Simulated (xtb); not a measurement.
xtb input (GFN1-xTB):

```bash
xtb mol.xyz --gfn 1 --sp --chrg 0 --uhf 1
```
mol.xyz:
```
17

C      2.02729628    -0.84306265     0.07359604
C      0.61753875    -0.41031546     0.47633753
C     -0.48435974    -1.04647323    -0.30991352
C     -1.54932315    -0.06787126    -0.67663895
C     -1.18625632     1.18701643     0.14456864
C      0.33706373     1.09687123     0.29822087
H      2.21527425    -0.60953064    -0.97680827
H      2.78116835    -0.33152337     0.67658582
H      2.16398811    -1.91789535     0.20867591
H      0.49099782    -0.65702357     1.54465438
H     -0.50662733    -2.09662746    -0.56823645
H     -1.52610016     0.16011911    -1.75341206
H     -2.56221883    -0.43099802    -0.47375995
H     -1.51544779     2.11466981    -0.32465132
H     -1.66042754     1.13051058     1.12798245
H      0.82389397     1.44206698    -0.61958538
H      0.72374164     1.69924144     1.12153118
```

Output:

```
-----------------------------------------------------------
     |                   =====================                   |
     |                           x T B                           |
     |                   =====================                   |
     |                         S. Grimme                         |
     |          Mulliken Center for Theoretical Chemistry        |
     |                    University of Bonn                     |
      -----------------------------------------------------------

   xtb is free software: you can redistribute it and/or modify it under
   the terms of the GNU Lesser General Public License as published by
   the Free Software Foundation, either version 3 of the License, or
   (at your option) any later version.

   xtb is distributed in the hope that it will be useful,
   but WITHOUT ANY WARRANTY; without even the implied warranty of
   MERCHANTABILITY or FITNESS FOR A PARTICULAR PURPOSE.  See the
   GNU Lesser General Public License for more details.

   Cite this work as:
   * C. Bannwarth, E. Caldeweyher, S. Ehlert, A. Hansen, P. Pracht,
     J. Seibert, S. Spicher, S. Grimme, WIREs Comput. Mol. Sci., 2020, 11,
     e01493. DOI: 10.1002/wcms.1493

   for GFN2-xTB:
   * C. Bannwarth, S. Ehlert and S. Grimme., J. Chem. Theory Comput., 2019,
     15, 1652-1671. DOI: 10.1021/acs.jctc.8b01176
   for GFN1-xTB:
   * S. Grimme, C. Bannwarth, P. Shushkov, J. Chem. Theory Comput., 2017,
     13, 1989-2009. DOI: 10.1021/acs.jctc.7b00118
   for GFN0-xTB:
   * P. Pracht, E. Caldeweyher, S. Ehlert, S. Grimme, ChemRxiv, 2019, preprint.
     DOI: 10.26434/chemrxiv.8326202.v1
   for GFN-FF:
   * S. Spicher and S. Grimme, Angew. Chem. Int. Ed., 2020, 59, 15665-15673.
     DOI: 10.1002/anie.202004239

   for ALPB and GBSA implicit solvation:
   * S. Ehlert, M. Stahn, S. Spicher, S. Grimme, J. Chem. Theory Comput.,
     2021, 17, 4250-4261. DOI: 10.1021/acs.jctc.1c00471

   for ddCOSMO and CPCM-X implicit solvation:
   * M. Stahn, S. Ehlert, S. Grimme, J. Phys. Chem. A,
     2023, XX, XXXX-XXXX. DOI: 10.1021/acs.jpca.3c04382

   for DFT-D4:
   * E. Caldeweyher, C. Bannwarth and S. Grimme, J. Chem. Phys., 2017,
     147, 034112. DOI: 10.1063/1.4993215
   * E. Caldeweyher, S. Ehlert, A. Hansen, H. Neugebauer, S. Spicher,
     C. Bannwarth and S. Grimme, J. Chem. Phys., 2019, 150, 154122.
     DOI: 10.1063/1.5090222
   * E. Caldeweyher, J.-M. Mewes, S. Ehlert and S. Grimme, Phys. Chem. Chem. Phys.
     2020, 22, 8499-8512. DOI: 10.1039/D0CP00502A

   for sTDA-xTB:
   * S. Grimme and C. Bannwarth, J. Chem. Phys., 2016, 145, 054103.
     DOI: 10.1063/1.4959605

   in the mass-spec context:
   * V. Asgeirsson, C. Bauer and S. Grimme, Chem. Sci., 2017, 8, 4879.
[...]
         :: halogen bond corr.         0.000000000000 Eh    ::
         :: add. restraining           0.000000000000 Eh    ::
         :: total charge              -0.000000000000 e     ::
         :::::::::::::::::::::::::::::::::::::::::::::::::::::

           -------------------------------------------------
          |                Property Printout                |
           -------------------------------------------------

    * Orbital Energies and Occupations

         #    Occupation            Energy/Eh            Energy/eV
      -------------------------------------------------------------
         1        2.0000           -0.6642061             -18.0740
       ...           ...                  ...                  ...
         6        2.0000           -0.5803135             -15.7911
         7        2.0000           -0.5636609             -15.3380
         8        2.0000           -0.5539503             -15.0738
         9        2.0000           -0.5350810             -14.5603
        10        2.0000           -0.5212992             -14.1853
        11        2.0000           -0.5124746             -13.9451
        12        2.0000           -0.4939350             -13.4407
        13        2.0000           -0.4812259             -13.0948
        14        2.0000           -0.4784063             -13.0181
        15        2.0000           -0.4726490             -12.8614
        16        2.0000           -0.4666425             -12.6980
        17        2.0000           -0.4637311             -12.6188
        18        1.0000           -0.3269906              -8.8979 (HOMO)
        19                         -0.1254012              -3.4123 (LUMO)
        20                         -0.1111626              -3.0249
        21                         -0.1067976              -2.9061
        22                         -0.1029079              -2.8003
        23                         -0.0910452              -2.4775
        24                         -0.0783246              -2.1313
        25                         -0.0714603              -1.9445
        26                         -0.0576900              -1.5698
        27                         -0.0501592              -1.3649
        28                         -0.0450545              -1.2260
        29                         -0.0351651              -0.9569
       ...                                ...                  ...
        46                          0.4595797              12.5058
      -------------------------------------------------------------
                  HL-Gap            0.2015894 Eh            5.4855 eV
             Fermi-level           -0.3107784 Eh           -8.4567 eV

  Mulliken/CM5 charges         n(s)   n(p)   n(d)
     1C    -0.08666 -0.23472   1.010  3.076  0.000
     2C     0.00705 -0.05914   1.051  2.942  0.000
     3C    -0.09916 -0.16136   1.088  3.011  0.000
     4C    -0.03167 -0.13542   1.026  3.005  0.000
     5C    -0.04514 -0.15359   1.031  3.014  0.000
     6C    -0.05145 -0.15831   1.035  3.017  0.000
     7H     0.02777  0.07997   0.972  0.000  0.000
     8H     0.02801  0.07952   0.972  0.000  0.000
     9H     0.03048  0.08206   0.970  0.000  0.000
    10H     0.03048  0.08826   0.970  0.000  0.000
    11H     0.02998  0.08460   0.970  0.000  0.000
    12H     0.03378  0.08777   0.966  0.000  0.000
    13H     0.03007  0.08388   0.970  0.000  0.000
    14H     0.02416  0.07826   0.976  0.000  0.000
    15H     0.02411  0.07944   0.976  0.000  0.000
    16H     0.02452  0.08071   0.975  0.000  0.000
    17H     0.02368  0.07809   0.976  0.000  0.000

Wiberg/Mayer (AO) data.
largest (>0.10) Wiberg bond orders for each atom

 ---------------------------------------------------------------------------
     #   Z sym  total        # sym  WBO       # sym  WBO       # sym  WBO
 ---------------------------------------------------------------------------
     1   6 C    3.996 --     2 C    0.991     7 H    0.987     8 H    0.987
                             9 H    0.986
     2   6 C    3.995 --     3 C    1.056     1 C    0.991     6 C    0.986
                            10 H    0.939
     3   6 C    3.284 --     4 C    1.067     2 C    1.056    11 H    0.979
     4   6 C    3.999 --     3 C    1.067     5 C    0.999    13 H    0.960
                            12 H    0.946
     5   6 C    3.998 --     6 C    1.008     4 C    0.999    15 H    0.982
                            14 H    0.982
     6   6 C    3.998 --     5 C    1.008     2 C    0.986    17 H    0.981
                            16 H    0.980
     7   1 H    1.009 --     1 C    0.987
     8   1 H    1.005 --     1 C    0.987
     9   1 H    1.006 --     1 C    0.986
    10   1 H    1.009 --     2 C    0.939
    11   1 H    1.000 --     3 C    0.979
    12   1 H    1.010 --     4 C    0.946
    13   1 H    1.010 --     4 C    0.960
    14   1 H    1.006 --     5 C    0.982
    15   1 H    1.006 --     5 C    0.982
    16   1 H    1.005 --     6 C    0.980
    17   1 H    1.006 --     6 C    0.981
 ---------------------------------------------------------------------------

Topologies differ in total number of bonds
Writing topology from bond orders to xtbtopo.mol

 dipole moment from electron density (au)
     X       Y       Z
  -0.0109   0.1091   0.0405  total (Debye):    0.297

           -------------------------------------------------
          | TOTAL ENERGY              -18.564755518838 Eh   |
          | GRADIENT NORM               0.013246611665 Eh/α |
          | HOMO-LUMO GAP               5.485527591927 eV   |
           -------------------------------------------------

------------------------------------------------------------------------
------------------------------------------------------------------------
 total:
Note: The following floating-point exceptions are signalling: IEEE_DENORMAL
normal termination of xtb
 SCF:
```
